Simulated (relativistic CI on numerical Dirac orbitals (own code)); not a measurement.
**Radial parameters of Ds48+**

Computed by Dirac-Coulomb-Breit CI, KLI orbitals optimised for each configuration, QED by a radiative potential, unscaled Slater integrals (own radial code, finite nucleus).

Slater integrals F^k, G^k are unscaled and averaged over j, outside the closed core [Kr] 4d10; ζ comes from projecting the Hamiltonian with its Breit term on Σ l·s of the shell.

- 4f14 5s 5p: G^1(5s,5p) = 270290, ζ(5p) = 1.3178e+06 cm⁻¹; <r>(5s) = 0.4336, <r^2>(5s) = 0.2102, <r>(5p) = 0.4732, <r^2>(5p) = 0.2518 (bohr units).
- 4f14 5s 5d: G^2(5s,5d) = 188210, ζ(5d) = 135810 cm⁻¹; <r>(5s) = 0.4336, <r^2>(5s) = 0.2102, <r>(5d) = 0.5055, <r^2>(5d) = 0.2882 (bohr units).
- 4f14 5s 5f: G^3(5s,5f) = 151260, ζ(5f) = 26940 cm⁻¹; <r>(5s) = 0.4336, <r^2>(5s) = 0.2102, <r>(5f) = 0.5155, <r^2>(5f) = 0.3021 (bohr units).

Averages of the first 10 configurations, taken without configuration mixing, which lowers the lowest level and can move excited configurations by several eV; other configurations of the list can lie among them:

```json
{"Configuration": "4f14 5s2", "Parity": "even", "States": "1", "Average energy above the lowest level (eV)": "1.1"}
{"Configuration": "4f14 5s 5p", "Parity": "odd", "States": "12", "Average energy above the lowest level (eV)": "267.2"}
{"Configuration": "4f14 5s 5d", "Parity": "even", "States": "20", "Average energy above the lowest level (eV)": "540.9"}
{"Configuration": "4f14 5s 5f", "Parity": "odd", "States": "28", "Average energy above the lowest level (eV)": "764.6"}
{"Configuration": "4f14 5s 5g", "Parity": "even", "States": "36", "Average energy above the lowest level (eV)": "960.8"}
{"Configuration": "4f14 5p 5d", "Parity": "odd", "States": "60", "Average energy above the lowest level (eV)": "812.6"}
{"Configuration": "4f13 5s2 5p", "Parity": "even", "States": "84", "Average energy above the lowest level (eV)": "645.5"}
{"Configuration": "4f14 5p2", "Parity": "even", "States": "15", "Average energy above the lowest level (eV)": "542.9"}
{"Configuration": "4f13 5p3", "Parity": "even", "States": "280", "Average energy above the lowest level (eV)": "1197.8"}
{"Configuration": "4f14 5d2", "Parity": "even", "States": "45", "Average energy above the lowest level (eV)": "1085.2"}
```

Time and hardware: the run behind this took 1.6 s of wall time on one thread of Intel Xeon 6975P-C (Granite Rapids). The host was shared with other jobs, which can slow a run.
